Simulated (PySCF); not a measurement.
**UHF on Fm⁹⁵⁺ (fermium, charge +95)**

Configuration: [He] 2s2 2p1, 2P determinant. Computed with PySCF 2.14 in an uncontracted even-tempered set (18 s from 89 bohr⁻², ratio 2.2; 13 p from 120 bohr⁻², ratio 2.2; 5 d from 420 bohr⁻², ratio 2.4; 5 f from 630 bohr⁻², ratio 2.4; 4 g from 950 bohr⁻², ratio 2.4), with scalar relativity by spin-free X2C-1e.

```
Total energy                                                  : -15989.164571 hartree
One-electron energy                                           : -16295.8177 hartree
Hartree (Coulomb) energy                                      : 442.5824 hartree
Exchange energy                                               : -135.9293 hartree
⟨S²⟩                                                          : 0.7500
⟨L²⟩                                                          : 2.000
Sum of ⟨r⟩                                                    : 0.1624 bohr
Sum of ⟨r²⟩                                                   : 0.008379 bohr²
Traceless quadrupole moment −½Σ⟨3z² − r²⟩ along its main axis : -0.00100 e·bohr²
```

| shell | electrons | mean orbital energy (eV) | rms radius, mean of both spins (bohr) |
| --- | --- | --- | --- |
| 1s α | 1 | -156528.0 | 0.0133 |
| 1s β | 1 | -156482.0 | 0.0133 |
| 2s α | 1 | -39604.2 | 0.0526 |
| 2s β | 1 | -39506.5 | 0.0526 |
| 2p α | 1 | -34622.2 | 0.0500 |

Spin-orbit coupling, absent here, splits the open shell strongly.

Densities and radii are taken from the X2C orbitals without a picture-change correction, which distorts them close to the nucleus.

Spin-orbit constants ζ (cm⁻¹) from the X2C one-electron operator on these orbitals: bare nucleus, nucleus screened by l(l+1)(2l+1)/3 electrons, and screened by the Breit-Pauli mean field of the electrons.

```tsv
shell	bare	screened nucleus	mean field
2p	29070000	28490000	28430000
```

To first order the Landé constant is A = 28430000 cm⁻¹, so the lowest level has J = 1/2 and lies 3530 eV below the centre of the term. First order in ζ underestimates the shift of the j = l − 1/2 level at high Z.
